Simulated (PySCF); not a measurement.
Spectrum to structure. Computed with PySCF 2.14.0, density-fitted response routines, TDDFT PBE0/def2-SVPD, vertical, gas phase, core orbitals frozen in the response. Geometries: GFN2-xTB, one conformer each.

```json
{"state": "S1", "ν̃ (cm⁻¹)": "30260", "f": "0.0001", "main configurations (H = HOMO, L = LUMO)": "H-1→L (93%)"}
{"state": "S2", "ν̃ (cm⁻¹)": "36120", "f": "0.0000", "main configurations (H = HOMO, L = LUMO)": "H-2→L (98%)"}
{"state": "S3", "ν̃ (cm⁻¹)": "39050", "f": "0.425", "main configurations (H = HOMO, L = LUMO)": "H→L (92%)"}
{"state": "S4", "ν̃ (cm⁻¹)": "51260", "f": "0.0005", "main configurations (H = HOMO, L = LUMO)": "H-3→L (71%), H→L+1 (21%)"}
{"state": "S5", "ν̃ (cm⁻¹)": "52240", "f": "0.0005", "main configurations (H = HOMO, L = LUMO)": "H-1→L+1 (90%)"}
{"state": "S6", "ν̃ (cm⁻¹)": "53150", "f": "0.0006", "main configurations (H = HOMO, L = LUMO)": "H→L+3 (90%)"}
{"state": "S7", "ν̃ (cm⁻¹)": "55270", "f": "0.0000", "main configurations (H = HOMO, L = LUMO)": "H→L+2 (94%)"}
{"state": "S8", "ν̃ (cm⁻¹)": "56280", "f": "0.0003", "main configurations (H = HOMO, L = LUMO)": "H-2→L+1 (97%)"}
```

Triplets computed (Tamm–Dancoff): 3.02, 3.23, 4.19 eV.

Question: Which structure fits?
A. `C=CCc1ccco1`
B. `C=C(C)C#CC(C)=O`
C. `OCc1ccccc1`

Answer: B. Its S1, at 3.75 eV, is the lowest among the candidates; the nearest of the others has S1 at 5.48 eV. S1 is HOMO-1→LUMO (93%). Löwdin shares by element: HOMO carbon 80% or more (atoms not listed hold the other 20%); LUMO carbon 49% or more, oxygen 18% (atoms not listed hold the other 34%). At the same level the other candidates give, for their lowest levels:
- `C=CCc1ccco1`: 5.54 eV (f 0.195); 6.23 eV (f 0.006); 6.25 eV (f 0.164); 6.64 eV (f 0.006); 6.80 eV (f 0.009); T1 3.89 eV; HOMO -6.36, LUMO -0.03 eV
- `OCc1ccccc1`: 5.48 eV (f 0.000); 6.08 eV (f 0.038); 6.32 eV (f 0.004); 6.52 eV (f 0.023); 6.90 eV (f 0.250); T1 4.12 eV; HOMO -7.36, LUMO -0.48 eV

Timing: 3 timed runs behind this (TDDFT PBE0/def2-SVPD; inputs of 16 atoms) took 43 to 77 s of wall time each, on one thread of Intel Xeon Platinum 8375C or Intel Xeon at 2.7 GHz (where recorded). Some hosts were shared, so the times are rough.
